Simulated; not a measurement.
Isoelectronic series with 82 electrons, each ion in its NIST ground configuration. All-electron calculation, scalar-relativistic Kohn-Sham, r2SCAN, spin-polarised, spherical densities, finite nucleus; open shells are filled with parallel spins first (spin-orbit coupling, left out, can overturn this in heavy ions); meta-GGA in the generalised Kohn-Sham scheme; Fermi nuclear charge, rms radius of each element as measured or else 0.836 A^(1/3) + 0.57 fm. Program: a radial shooting solver on a logarithmic mesh with Libxc functionals. Total energies (hartree) and mean radii <r> (bohr):

| ion | configuration | E (hartree) | 6s down | 6s up | 5d down | 5d up |
|---|---|---|---|---|---|---|
| Pb | [Hg] 6p2 | -20878.5346 | 2.275 | 2.357 | 1.297 | 1.310 |
| Bi+ | [Hg] 6p2 | -21526.5484 | 2.097 | 2.155 | 1.224 | 1.236 |
| Po2+ | [Hg] 6p2 | -22187.1410 | 1.952 | 1.996 | 1.162 | 1.172 |
| At3+ | [Hg] 6p2 | -22860.6027 | 1.832 | 1.868 | 1.108 | 1.117 |
| Rn4+ | [Hg] 6p2 | -23546.5021 | 1.730 | 1.760 | 1.061 | 1.068 |
| Fr5+ | [Hg] 6p2 | -24245.7302 | 1.642 | 1.668 | 1.019 | 1.025 |
| Ra6+ | [Hg] 6p2 | -24958.0284 | 1.565 | 1.588 | 0.9802 | 0.9857 |
| Ac7+ | [Hg] 6p2 | -25683.8588 | 1.496 | 1.516 | 0.9454 | 0.9502 |
| Th8+ | [Hg] 6p2 | -26422.5735 | 1.434 | 1.453 | 0.9135 | 0.9178 |
| Pa9+ | [Hg] 6p2 | -27175.6298 | 1.378 | 1.395 | 0.8841 | 0.8880 |
| U10+ | [Hg] 6p2 | -27941.4911 | 1.327 | 1.342 | 0.8570 | 0.8604 |
| Np11+ | [Hg] 6p2 | -28722.5142 | 1.280 | 1.294 | 0.8317 | 0.8348 |
| Pu12+ | [Hg] 6p2 | -29516.4281 | 1.237 | 1.250 | 0.8081 | 0.8109 |
| Am13+ | [Hg] 6p2 | -30325.4007 | 1.197 | 1.209 | 0.7860 | 0.7886 |
| Cm14+ | [Hg] 5f1 6p1 | -31149.8852 | 1.167 | 1.172 | 0.7687 | 0.7704 |
| Bk15+ | [Hg] 5f2 | -31989.0603 | 1.139 | 1.137 | 0.7523 | 0.7531 |
| Cf16+ | [Hg] 5f2 | -32842.8442 | 1.106 | 1.103 | 0.7336 | 0.7343 |
| Es17+ | [Hg] 5f2 | -33712.1125 | 1.074 | 1.072 | 0.7160 | 0.7165 |

Timing: 18 timed runs behind this took 0.33 to 0.36 s of wall time each (median 0.35 s), on one thread (processor not recorded).
